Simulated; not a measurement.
Cu(P(NMe2)3)(SMe) (C7H21CuN3PS), 34 atoms. Hardware: 6 threads of Intel Xeon on a shared host.

The 6-31G sets use Cartesian d functions. Correlated methods freeze 29 core orbitals.

Task: How many basis functions does each of these runs have, and roughly what does it cost? PBE0-D4/def2-SVP, charge -1 doublet at the geometry of the charge 0 singlet, energy; r2SCAN-D4/def2-TZVP, charge 0 singlet, energy, from earlier orbitals; HF/6-31G, charge 0 singlet, energy; PBE0-D4/def2-SVP, charge 1 doublet at the geometry of the charge 0 singlet, energy; PBE0-D4/def2-TZVP, charge 0 singlet, energy, from earlier orbitals; B3LYP-D4/6-31G, charge 0 singlet, energy; PBE-D4/def2-SVP, charge 1 doublet at the geometry of the charge 0 singlet, energy, from earlier orbitals; PBE0-D4/def2-SVP, charge 0 singlet, energy, from earlier orbitals; MP2/def2-SVP, charge 0 singlet, energy, from earlier orbitals; r2SCAN-D4/def2-SVP, charge 0 singlet, relaxation, 11 steps; PBE0-D4/def2-SVP, charge 0 triplet at the geometry of the charge 0 singlet, energy; PBE-D4/def2-SVP, charge 0 triplet at the geometry of the charge 0 singlet, energy, from earlier orbitals.

Result: Other jobs shared the machine, so times can vary by a factor of up to 3.

```
                                                                                                     run  functions  fitting or Cholesky vectors  wall time  peak host memory (GiB)
                                                                      HF/6-31G, charge 0 singlet, energy        187                         2521      4.7 s                    0.91
                                                                B3LYP-D4/6-31G, charge 0 singlet, energy        187                         2521      6.5 s                    0.96
                                       PBE0-D4/def2-SVP, charge 0 singlet, energy, from earlier orbitals        312                         3711       15 s                     2.8
PBE-D4/def2-SVP, charge 1 doublet at the geometry of the charge 0 singlet, energy, from earlier orbitals        312                         3636       15 s                    0.95
                                           MP2/def2-SVP, charge 0 singlet, energy, from earlier orbitals        312                         3209       18 s                     1.5
PBE-D4/def2-SVP, charge 0 triplet at the geometry of the charge 0 singlet, energy, from earlier orbitals        312                         3636       18 s                    0.97
                                    r2SCAN-D4/def2-TZVP, charge 0 singlet, energy, from earlier orbitals        555                         3633       21 s                     2.2
                      PBE0-D4/def2-SVP, charge 1 doublet at the geometry of the charge 0 singlet, energy        312                         3209       31 s                     2.3
                                      PBE0-D4/def2-TZVP, charge 0 singlet, energy, from earlier orbitals        555                         3938       36 s                     4.7
                     PBE0-D4/def2-SVP, charge -1 doublet at the geometry of the charge 0 singlet, energy        312                         3209       43 s                     2.3
                      PBE0-D4/def2-SVP, charge 0 triplet at the geometry of the charge 0 singlet, energy        312                         3209       45 s                     2.4
                                              r2SCAN-D4/def2-SVP, charge 0 singlet, relaxation, 11 steps        312                         3636    1.7 min                    0.84
```
